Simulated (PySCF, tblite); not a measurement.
Isomers of C6H13BO. Computed with GFN2-xTB (tblite): harmonic, unscaled wavenumbers at the GFN2-xTB geometry, gas phase. The method is semi-empirical: single wavenumbers can be off by several per cent or more. Modes of hydrogen on boron can be 10 to 20 % off. One conformer each.

Electronic energies: PBE0-D3(BJ)/def2-SVP at its own geometries (PySCF, gas phase).

```json
{"SMILES": "COC[C@H]1BCCC1", "electronic energy, lowest = 0 (kcal/mol)": "7.2"}
{"SMILES": "COCB1CCCC1", "electronic energy, lowest = 0 (kcal/mol)": "0.0"}
{"SMILES": "CO[C@H]1CBCCC1", "electronic energy, lowest = 0 (kcal/mol)": "1.0"}
```

Task: How do GFN2-xTB zero-point energies change the relative energies?

Result: 
```csv
SMILES,ZPE (kcal/mol),of it from modes above 1550 cm⁻¹,electronic (kcal/mol),"with ZPE, lowest = 0 (kcal/mol)",lowest mode (cm⁻¹),rings
COCB1CCCC1,113.7,54.7,0.0,0.0,59,1
CO[C@H]1CBCCC1,113.6,54.3,1.0,0.9,77,1
COC[C@H]1BCCC1,113.3,54.2,7.2,6.9,66,1
```

The zero-point energies span 0.4 kcal/mol, from `COC[C@H]1BCCC1` to `COCB1CCCC1`. The order is unchanged.

Task: And how do the electronic energies of GFN2-xTB itself compare?

Result: `COCB1CCCC1` 9.9; `CO[C@H]1CBCCC1` 0.0; `COC[C@H]1BCCC1` 5.7 kcal/mol, lowest = 0. Against the energies above, taken from the same isomer `COCB1CCCC1`, the largest difference is 11.4 kcal/mol. The two levels were optimised apart and needn't hold the same conformer.

Task: What do entropy and thermal enthalpy add at 298.15 K and 1 bar (rigid rotor, harmonic oscillator, one conformer each)?

Result: 
```tsv
SMILES	point group	symmetry number	S (cal/(mol K))	H − H(0) (kcal/mol)	ZPE + H − H(0) − TS (kcal/mol)
COCB1CCCC1	C1	1	95.5	6.54	91.7
CO[C@H]1CBCCC1	C1	1	91.2	6.20	92.6
COC[C@H]1BCCC1	C1	1	93.2	6.33	91.9
```

Wall times with 21 atoms in the input: PBE0-D3(BJ)/def2-SVP geometry optimisation in PySCF (3 runs), 1.7 to 5 min each. They ran on one thread of various Arm Neoverse and Intel Xeon processors. Each time covers all that its run computed. The hosts were shared with other jobs.
